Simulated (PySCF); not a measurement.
Working out the excitation energy of Rn

Rn [Rn] (1S) → Rn [Xe] 4f14 5d10 6s1 6p6 6d1 (3D). Calculation: PySCF 2.14, in aug-cc-pwCVDZ-PP with ECP60MDF; scalar relativity through the core potential. Frozen: nothing. Energies in hartree (1 hartree = 27.21139 eV):

```
             part   Rn (lower)   Rn (upper)
              UHF  -287.538823  -286.504356
MP2 opposite-spin    -0.354232    -0.404182
    MP2 same-spin    -0.212327    -0.213589
```

Question: What does Hartree-Fock give?

Answer: (-286.504356) − (-287.538823) = 1.034467 hartree = 28.149 eV.

Question: What do MP2 and SCS-MP2 (6/5 opposite-spin, 1/3 same-spin) give?

Answer: The opposite-spin parts differ by -1.359 eV and the same-spin parts by -0.034 eV. MP2: 28.149 + (-1.359) + (-0.034) = 26.756 eV. SCS-MP2: 28.149 + 1.2 × (-1.359) + (-0.034)/3 = 26.507 eV.

The upper state lies above the first ionisation limit, where it may autoionise and the basis confines it.

A double-zeta basis recovers only part of the correlation energy.
